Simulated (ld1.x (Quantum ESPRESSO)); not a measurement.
**Lr, TM: configuration errors across variants**

- Element: Lr (Z = 103)
- Generator: ld1.x (Quantum ESPRESSO) 7.5
- Type: norm-conserving Troullier–Martins (Kleinman–Bylander form)
- Functional: LDA (PZ)
- Relativity: non-relativistic
- Frozen core: [Xe] 4f14 5d10 5f14
- Valence charge: 11
- Reference configuration: 6s2 6p6 6d1 7s1 7p0 (charge +1)
- Partial waves: 6s (bound): rc 2.50 bohr; 6p (bound): rc 2.35 bohr; 6d (bound): rc 1.95 bohr
- Local potential: the d channel
- Core correction: none

Occupied shells without a wave of their own: 7s. They enter only through the test configuration that unscreens the potential.

All-electron excitation energies from the reference (eV): (1) 6s2 6p6 6d1 7s2 7p0 -6.330; (2) 6s2 6p6 6d1 7s0 7p0 11.489; (3) 6s2 6p6 6d0 7s0 7p0 31.903; (4) 6s2 6p6 6d1.5 7s1.5 7p0 -6.031; (5) 6s1 6p6 6d1 7s2 7p0 44.107; (6) 6s2 6p6 6d0 7s2 7p1 -3.621; (7) 6s2 6p6 6d2 7s1 7p0 -5.581.

For the base: The 7s level has no wave, so the channel is fitted at the deeper level alone: the likely source of the large errors.

On the changes marked as counting shells twice: ld1.x takes every shell without a wave as core, so the model core holds the marked electrons as well and exchange and correlation see them twice. This cancels in the reference configuration, but the file is broken for other ones, and its errors say nothing about a proper core correction.

The file “base” misses its own reference levels by 1.0 eV. The file “core correction a·sin(br)/r model core inside 0.80 bohr (7s counted twice)” misses its own reference levels by 1.0 eV. The file “core correction a·sin(br)/r model core inside 1.06 bohr (7s counted twice)” misses its own reference levels by 1.0 eV. The file “core correction a·sin(br)/r model core inside 1.30 bohr (7s counted twice)” misses its own reference levels by 1.0 eV. The file “core correction a·sin(br)/r model core inside 1.50 bohr (7s counted twice)” misses its own reference levels by 1.0 eV. The file “core correction a·sin(br)/r model core inside 1.66 bohr (7s counted twice)” misses its own reference levels by 1.0 eV. The file “core correction a·sin(br)/r model core inside 2.12 bohr (7s counted twice)” misses its own reference levels by 1.0 eV. The file “core correction a·sin(br)/r model core inside 2.34 bohr (7s counted twice)” misses its own reference levels by 1.0 eV.

Errors AE − PS in meV (a dash: test not solved or not reliable):

| change | (1) | (2) | (3) | (4) | (5) | (6) | (7) | bound ghosts |
| --- | --- | --- | --- | --- | --- | --- | --- | --- |
| base | -756 | +1274 | +1819 | -342 | -1719 | -942 | -6.9 | none |
| core correction a·sin(br)/r model core inside 0.80 bohr (7s counted twice) | -838 | +1076 | +1361 | -398 | -1858 | -1132 | -49 | none |
| core correction a·sin(br)/r model core inside 1.06 bohr (7s counted twice) | -838 | +1076 | +1361 | -398 | -1855 | -1132 | -49 | none |
| core correction a·sin(br)/r model core inside 1.30 bohr (7s counted twice) | -838 | +1076 | +1361 | -398 | -1847 | -1132 | -49 | none |
| core correction a·sin(br)/r model core inside 1.50 bohr (7s counted twice) | -838 | +1076 | +1362 | -398 | -1835 | -1131 | -49 | none |
| core correction a·sin(br)/r model core inside 1.66 bohr (7s counted twice) | -838 | +1076 | +1362 | -398 | -1824 | -1131 | -49 | none |
| core correction a·sin(br)/r model core inside 2.12 bohr (7s counted twice) | -838 | +1076 | +1366 | -398 | -1793 | -1127 | -48 | none |
| core correction a·sin(br)/r model core inside 2.34 bohr (7s counted twice) | -838 | +1076 | +1368 | -398 | -1784 | -1124 | -47 | none |

(1) Give the same row for: core correction a·sin(br)/r model core inside 1.86 bohr (7s counted twice).

Results:

(1) -838, +1076, +1363, -398, -1809, -1130, -49; bound ghosts: none. ld1.x takes every shell without a wave as core, so the model core holds the 7s electrons as well and exchange and correlation see them twice. This cancels in the reference configuration, but the file is broken for other ones, and its errors say nothing about a proper core correction.

Time and hardware: 9 timed runs behind this took 1.7 to 2.5 s of wall time each (median 1.7 s), on one thread (processor not recorded).
